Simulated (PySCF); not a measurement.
This PySCF input asks for the NMR shieldings of `C#CCP(C)CC`, C6H11P; the geometry comes from GFN2-xTB.

```python
import basis_set_exchange as bse
import numpy as np
from pyscf import gto, dft
from pyscf.prop import nmr

atoms = """
C     3.760061    0.288117   -0.338855
C     2.703344   -0.274344   -0.360052
C     1.413449   -0.917048   -0.381194
P     0.090531    0.283161   -0.958211
C     0.108593    1.384435    0.530045
C    -1.369644   -0.790214   -0.507613
C    -2.690550   -0.068693   -0.735663
H     4.696255    0.760202   -0.323868
H     1.434561   -1.755770   -1.083821
H     1.165068   -1.292719    0.617320
H    -0.071417    0.821056    1.445746
H    -0.651661    2.155460    0.421135
H     1.083328    1.866609    0.584320
H    -1.324664   -1.680063   -1.142233
H    -1.286564   -1.111499    0.535548
H    -3.528885   -0.728380   -0.517427
H    -2.771132    0.259870   -1.769700
H    -2.769432    0.806137   -0.093781
"""
names = dict.fromkeys(["C", "P", "H"], "pcSseg-1")
basis = {el: gto.basis.parse(bse.get_basis(n, elements=[el], fmt="nwchem")) for el, n in names.items()}
mol = gto.M(atom=atoms, basis=basis, charge=0, verbose=0)
mf = dft.RKS(mol, xc="PBE0")
mf.grids.level = 2
mf.grids.alignment = dft.numint.BLKSIZE   # the property module wants whole blocks of grid points
mf.conv_tol = 1e-9
mf.kernel()

calc = nmr.RKS(mf)   # GIAO
C = mf.mo_coeff
Co = C[:, mf.mo_occ > 0]
resp = mf.gen_response(singlet=True, hermi=2)
def vind(x):   # induced exchange potential for any number of trial vectors
    d = np.einsum("pi,xij,qj->xpq", C, 2 * x.reshape(-1, C.shape[1], Co.shape[1]), Co, optimize=True)
    return np.einsum("xpq,pi,qj->xij", resp(d - d.transpose(0, 2, 1)), C, Co, optimize=True).ravel()
mo1, _ = nmr.rhf.solve_mo1(calc, with_cphf=vind)
sigma = calc.kernel(mo1)
for i, s in enumerate(sigma):   # ppm
    w = np.linalg.eigvalsh((s + s.T) / 2)
    print("%2d %-2s iso %8.1f  s11 %8.1f  s22 %8.1f  s33 %8.1f" % (i, mol.atom_pure_symbol(i), w.mean(), *w))
```

Q: Give the expected output.

A: 
```
 0 C  iso    111.3  s11     37.9  s22     41.2  s33    254.6
 1 C  iso    101.4  s11      0.8  s22      8.2  s33    295.2
 2 C  iso    163.1  s11    148.5  s22    163.1  s33    177.8
 3 P  iso    367.6  s11    319.1  s22    361.8  s33    421.9
 4 C  iso    171.3  s11    153.3  s22    167.6  s33    193.0
 5 C  iso    154.5  s11    138.4  s22    153.4  s33    171.8
 6 C  iso    174.6  s11    164.3  s22    171.4  s33    187.9
 7 H  iso     30.3  s11     24.8  s22     25.1  s33     41.0
 8 H  iso     29.3  s11     23.5  s22     29.0  s33     35.3
 9 H  iso     29.8  s11     24.8  s22     30.4  s33     34.2
10 H  iso     31.3  s11     28.1  s22     28.6  s33     37.1
11 H  iso     30.4  s11     25.8  s22     28.1  s33     37.3
12 H  iso     29.9  s11     24.8  s22     28.7  s33     36.2
13 H  iso     30.2  s11     24.9  s22     29.8  s33     35.8
14 H  iso     30.8  s11     26.4  s22     31.0  s33     34.9
15 H  iso     30.3  s11     25.2  s22     27.3  s33     38.4
16 H  iso     30.6  s11     26.0  s22     28.7  s33     37.2
17 H  iso     30.8  s11     25.3  s22     30.8  s33     36.2
```

These numbers come from an equivalent density-fitted implementation of the same equations, which agrees with the script to about 0.01 ppm for H and up to a few tenths of a ppm for heavy atoms, so last digits may differ.

Size and cost of the density-fitted run: 181 basis functions, 14 s wall time on 1 thread of an AMD EPYC 9R45 96-Core, shared host; peak memory 0.82 GiB.
